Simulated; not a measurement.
All-electron atom: Rb3+ in [Ar] 3d10 4s2 4p4.

Method: Dirac Kohn-Sham, PBE, spin-unpolarised, spherical densities, finite nucleus; open shells are shared between the two j in proportion to 2j + 1; Fermi nuclear charge, rms radius 4.2036 fm; computed with a radial shooting solver on a logarithmic mesh with Libxc functionals.

Energy parts (hartree):
total: -2978.78131
kinetic: 3063.70269
electron-nucleus: -7149.11554
Hartree: 1206.37974
exchange-correlation: -99.74820

Orbitals (lengths in bohr, moments of r in powers of bohr; r(90%) holds 90 % of the orbital's charge):
[
 {"orbital": "1s1/2", "occ.": "2", "eigenvalue (hartree)": "-553.5992", "<r^2>": "0.002187", "r(90%)": "0.0721", "<r>": "0.04029"},
 {"orbital": "2s1/2", "occ.": "2", "eigenvalue (hartree)": "-75.08378", "<r^2>": "0.03722", "r(90%)": "0.275", "<r>": "0.1775"},
 {"orbital": "2p1/2", "occ.": "2", "eigenvalue (hartree)": "-68.22511", "<r^2>": "0.02845", "r(90%)": "0.249", "<r>": "0.1523"},
 {"orbital": "2p3/2", "occ.": "4", "eigenvalue (hartree)": "-65.99094", "<r^2>": "0.02987", "r(90%)": "0.255", "<r>": "0.1563"},
 {"orbital": "3s1/2", "occ.": "2", "eigenvalue (hartree)": "-12.25348", "<r^2>": "0.2990", "r(90%)": "0.758", "<r>": "0.5101"},
 {"orbital": "3p1/2", "occ.": "2", "eigenvalue (hartree)": "-9.79526", "<r^2>": "0.3056", "r(90%)": "0.778", "<r>": "0.5112"},
 {"orbital": "3p3/2", "occ.": "4", "eigenvalue (hartree)": "-9.45921", "<r^2>": "0.3179", "r(90%)": "0.793", "<r>": "0.5216"},
 {"orbital": "3d3/2", "occ.": "4", "eigenvalue (hartree)": "-5.15806", "<r^2>": "0.3330", "r(90%)": "0.849", "<r>": "0.5216"},
 {"orbital": "3d5/2", "occ.": "6", "eigenvalue (hartree)": "-5.10087", "<r^2>": "0.3376", "r(90%)": "0.855", "<r>": "0.5253"},
 {"orbital": "4s1/2", "occ.": "2", "eigenvalue (hartree)": "-2.35279", "<r^2>": "2.190", "r(90%)": "2.03", "<r>": "1.391"},
 {"orbital": "4p1/2", "occ.": "1.33333", "eigenvalue (hartree)": "-1.74437", "<r^2>": "2.756", "r(90%)": "2.30", "<r>": "1.555"},
 {"orbital": "4p3/2", "occ.": "2.66667", "eigenvalue (hartree)": "-1.70476", "<r^2>": "2.851", "r(90%)": "2.34", "<r>": "1.582"}
]

The highest occupied level is 4p3/2 at -46.389 eV. The density falls to 0.001 e/bohr^3 at r = 3.21 bohr. The electron density at the nucleus is 5.495e+04 e/bohr^3. Summed over all electrons, <r^2> = 21.75 bohr^2, which gives a Langevin (diamagnetic) susceptibility term of -17.2 x 10^-6 cm^3/mol. For comparison, the ionisation energy in NIST's Atomic Spectra Database is 52.2 eV (semi-empirical). In exact Kohn-Sham theory the highest level is minus the ionisation energy, but local and semilocal functionals leave it too shallow, through self-interaction and a potential that decays too fast; potentials with the right tail come closer.

Beside tabulated values, note that spin-unpolarised runs miss the spin-polarisation part of the exchange energy of open shells.

The calculation behind this took 0.1 s of wall time on one thread (processor not recorded).
